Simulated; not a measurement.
A set of 12 reactions (redistribution), with CCSD(T)/CBS values in kJ/mol:

```
                                                                                              reaction      ΔE
                                       `B[SiH](C)BF` + `NC[CH2][ZnH]` → `BC[CH2][ZnH]` + `C[SiH](N)BF`  -114.7
                                     `C#C[SiH2]C#N` + `CO[SiH](C)Cl` → `N#C[SiH2]Cl` + `C#C[SiH](C)OC`    14.6
                 `C[S][SnH2][CH3]` + `N#[C][Al]([Cl])[Cl]` → `[CH3][SnH2][C]#N` + `C[S][Al]([Cl])[Cl]`   -23.9
                                         `F[SiH2]F` + `C[SiH2]N[SiH3]` → `C[SiH2]N[SiH2]F` + `F[SiH3]`    -4.4
                                `ClC1C[SiH2]1` + `C[S][Zn][S]C` → `C[Si@H]1C[C@H]1Cl` + `C[S][Zn][SH]`   -74.3
`[NH2][Mo]([OH])(=[S])=[S]` + `C[SiH](Cl)[SiH2]O` → `[CH3][Mo]([NH2])(=[S])=[S]` + `O[SiH2][SiH](O)Cl`    -8.2
                   `C[S][Al]([F])[F]` + `[SiH3][SiH2][SiH3]` → `C[S][Al]([F])[SiH3]` + `F[SiH2][SiH3]`    60.6
                               `[SnH3][SnH3]` + `N[SiH](F)OCF` → `N[SiH](F)[O][SnH3]` + `F[CH2][SnH3]`    12.9
                             `[OH][Al]([OH])[F]` + `CC(C)[Si]N` → `[NH2][Al]([OH])[OH]` + `CC(C)[Si]F`    43.7
           `[OH][Al]([OH])[F]` + `C[CH](C)[Sn][CH](C)C` → `C[CH](C)[Al]([OH])[OH]` + `C[CH](C)[Sn][F]`    58.0
                               `[NH2][AlH][Cl]` + `[AsH2][SiH]1CO1` → `[Cl][AlH][SiH]1CO1` + `N[AsH2]`   171.8
                                     `F[SiH2][CH2][GeH3]` + `BCC#CF` → `BC[SiH2]F` + `FC#C[CH2][GeH3]`    -8.9
```

Isolated molecules relaxed with PBE0-D4/def2-TZVP; ΔE leaves out vibrations. CBS: MP2 limit from def2 TZ/QZ plus the TZ coupled-cluster correction, frozen cores. This one scheme is used for every species. Functionals use def2-TZVPP. B3LYP here is the variant with VWN-RPA as its local correlation; programs differ in this. Elements past krypton have def2 core potentials. For As, Ge, Mo, Sn outer-core shells are correlated without core-valence functions, which leaves a few kJ/mol of doubt a bond. Scalar relativity is left out up to krypton. One conformer a species, not always the lowest. Close contacts that the SMILES don't draw, and that count in the energies: Zn···N 2.48 Å in `NC[CH2][ZnH]`.

Question: Give the mean, mean absolute and largest difference (level minus CCSD(T)/CBS, kJ/mol) for: PBE0-D4, ωB97M-V, PBE, r2SCAN, PBE0, B3LYP, SCS-MP2/def2-TZVPP, CCSD(T)/def2-TZVPP, HF/def2-QZVPP, MP2/def2-QZVPP, SCS-MP2/def2-QZVPP, HF/CBS(def2), MP2/CBS(def2), CCSD/CBS(def2). (Best estimate.)

Answer: The calculation gave: 
| level | mean | mean absolute | largest |
| --- | --- | --- | --- |
| PBE0-D4 | 1.1 | 5.9 | 17.4 |
| ωB97M-V | -1.5 | 3.8 | -14.8 |
| PBE | 0.1 | 9.5 | -28.3 |
| r2SCAN | 1.1 | 5.0 | 17.9 |
| PBE0 | 0.5 | 6.7 | 19.2 |
| B3LYP | -1.6 | 6.2 | -23.8 |
| SCS-MP2/def2-TZVPP | -0.3 | 2.1 | 6.9 |
| CCSD(T)/def2-TZVPP | 0.2 | 2.3 | 6.2 |
| HF/def2-QZVPP | -3.3 | 6.2 | 11.8 |
| MP2/def2-QZVPP | 1.2 | 3.6 | -10.8 |
| SCS-MP2/def2-QZVPP | -0.5 | 2.0 | -8.5 |
| HF/CBS(def2) | -3.3 | 6.2 | 11.4 |
| MP2/CBS(def2) | 1.2 | 3.7 | -12.2 |
| CCSD/CBS(def2) | -0.7 | 1.5 | -5.5 |

The largest T1 diagnostic in the set is 0.025, for `[NH2][Mo]([OH])(=[S])=[S]` (customary mark 0.02).

CCSD(T)/CBS is a level of theory with its own doubt, and the functionals carry their triple-zeta basis error, so these figures describe this set and don't rank the functionals.

Wall-clock times of runs on species here (5 to 21 atoms): PBE0-D4/def2-TZVPP single point (47 runs), 0.55 to 17 s each on 2 to 4 threads, plus one NVIDIA H100 GPU for 4 of the runs; B97M-V/def2-TZVPP single point (34 runs), 1.9 to 26 s each on 2 to 4 threads, plus one NVIDIA H100 GPU for 3 of the runs; CCSD(T)/def2-QZVPP single point (3 runs), 11 s to 5.1 min each on 2 to 4 threads, plus one NVIDIA H100 GPU for one of the runs; MP2/def2-QZVPP single point (40 runs), 4.4 to 42 s each on 2 to 4 threads, plus one NVIDIA H100 GPU for 3 of the runs; CCSD(T)/def2-TZVPP single point (43 runs), 1.4 s to 6.8 min each on 2 to 4 threads, plus one NVIDIA H100 GPU for 5 of the runs; PBE0-D4/def2-TZVP vibrational analysis (33 runs), 4.1 s to 4.4 min each on 2 to 4 threads, plus one NVIDIA H100 GPU for 2 of the runs. They ran on various AMD EPYC, Arm Neoverse and Intel Xeon processors (where recorded). Some hosts and some GPUs were shared, and the program was a development build.
